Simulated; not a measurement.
Hs XX, 89 electrons, occupied as [Hg] 5f(5/2: 5, 7/2: 2) 6p(1/2: 2, 3/2: 0) (not the ground configuration).

All-electron calculation, Dirac Kohn-Sham, relativistic LDA (MacDonald-Vosko exchange, VWN5 correlation), spin-unpolarised, spherical densities, finite nucleus; Fermi nuclear charge, rms radius 5.97 fm (estimated from 0.836 A^(1/3) + 0.57 fm). Program: a radial shooting solver on a logarithmic mesh with Libxc functionals.

Energy parts (Ry):
part                        energy
total                  -85180.3895
kinetic                116315.8805
electron-nucleus      -228514.1348
Hartree                 27988.3500
exchange-correlation     -970.4853

Orbitals (lengths in bohr, moments of r in powers of bohr; <r^-3> diverges for s and p1/2):
orbital  occ.  eigenvalue (Ry)  <r^-3>
1s1/2       2        -12668.59       -
2s1/2       2        -2554.699       -
2p1/2       2        -2484.706       -
2p3/2       4        -1848.028   63530
3s1/2       2        -700.6412       -
3p1/2       2        -667.1706       -
3p3/2       4        -514.2298   16970
3d3/2       4        -462.2019    3077
3d5/2       6        -434.6462    2120
4s1/2       2        -217.6381       -
4p1/2       2        -201.5296       -
4p3/2       4        -158.4126    4903
4d3/2       4        -133.3153   865.0
4d5/2       6        -126.0167   575.4
4f5/2       6        -92.87725   155.4
4f7/2       8        -90.74533   141.8
5s1/2       2        -76.28569       -
5p1/2       2        -69.18596       -
5p3/2       4        -56.73672    1425
5d3/2       4        -46.22947   230.2
5d5/2       6        -44.32070   151.6
5f5/2       5        -31.67042   32.96
5f7/2       2        -31.22742   29.96
6s1/2       2        -33.89116       -
6p1/2       2        -31.01125       -
6p3/2       0        -27.24299   446.4

The highest occupied level is 6p1/2 at -421.93 eV. The density falls to 0.001 e/bohr^3 at r = 1.94 bohr. The electron density at the nucleus is 2.407e+07 e/bohr^3. Summed over all electrons, <r^2> = 17.46 bohr^2, which gives a Langevin (diamagnetic) susceptibility term of -13.8 x 10^-6 cm^3/mol.

The run behind this took 0.19 s of wall time on one thread (processor not recorded).
